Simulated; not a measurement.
`C[SiH](Cl)[SiH2]F` + HCl → `F[SiH2][SiH](Cl)Cl` + CH₄ at 298.15 K and 1 bar (ligand exchange at the Si–C bond).

Isolated molecules relaxed with PBE0-D4/def2-TZVP; ΔE leaves out vibrations. CBS: MP2 limit from def2 TZ/QZ plus the TZ coupled-cluster correction, frozen cores. This one scheme is used for every species. Each species was taken in one conformer, which may not be the lowest.

```
             species  CCSD(T)/CBS energy (Eh)  H − E (kJ/mol)  S (J/(mol·K))
 `C[SiH](Cl)[SiH2]F`              -1179.51308           201.8          383.8
                 HCl               -460.38127            26.6          186.8
`F[SiH2][SiH](Cl)Cl`              -1599.46845           108.2          378.4
                 CH₄                -40.46206           127.4          186.2
```

H − E and S are ideal-gas, rigid-rotor, harmonic terms from PBE0-D4/def2-TZVP, for one conformer and one mirror image of each species. 1 Eh = 2625.50 kJ/mol, R = 8.31446 J/(mol·K).

By hand: ΔE, ΔH, ΔS and ΔG.

ΔE = (-1599.46845) + (-40.46206) − (-1179.51308) − (-460.38127) = -0.03616 Eh = -94.9 kJ/mol. Δ(H − E) = 108.2 + 127.4 − 201.8 − 26.6 = 7.2, so ΔH = -87.7 kJ/mol. ΔS = 378.4 + 186.2 − 383.8 − 186.8 = -6.0 J/(mol·K). ΔG = -87.7 − 298.15 × (-6.0)/1000 = -85.9 kJ/mol.

By hand: the equilibrium constant, and the temperature at which ΔG would vanish if ΔH and ΔS stayed fixed.

log₁₀ K = −ΔG/(RT ln 10) = 15.0. ΔG = 0 at ΔH/ΔS = 14617 K, far beyond where these terms or the molecules hold.

The number of gas molecules stays the same, so ΔS is small and ΔH decides. A doubt of 5 kJ/mol in ΔE shifts log₁₀ K by 0.9 here. Other conformers and mirror images would add mixing entropy, several J/(mol·K) or more a flexible species. Modes under 60 cm⁻¹, often nearly free rotors, make the harmonic entropy too high. These are equilibria of isolated gas molecules and say nothing of rates. Largest T1 diagnostic: 0.011 (customary marks: 0.02 for closed shells, 0.045 for open ones).

Wall times of runs on species here (2 to 11 atoms): PBE0-D4/def2-TZVP relaxation (4 runs), 0.65 to 37 s each; PBE0-D4/def2-TZVP vibrational analysis (4 runs), 1.5 s to 3.8 min each. They ran on 2 to 4 threads of Arm Neoverse V1 or Intel Xeon at 2.6 GHz (where recorded). Some hosts were shared, so the times are rough. The program was a development build.
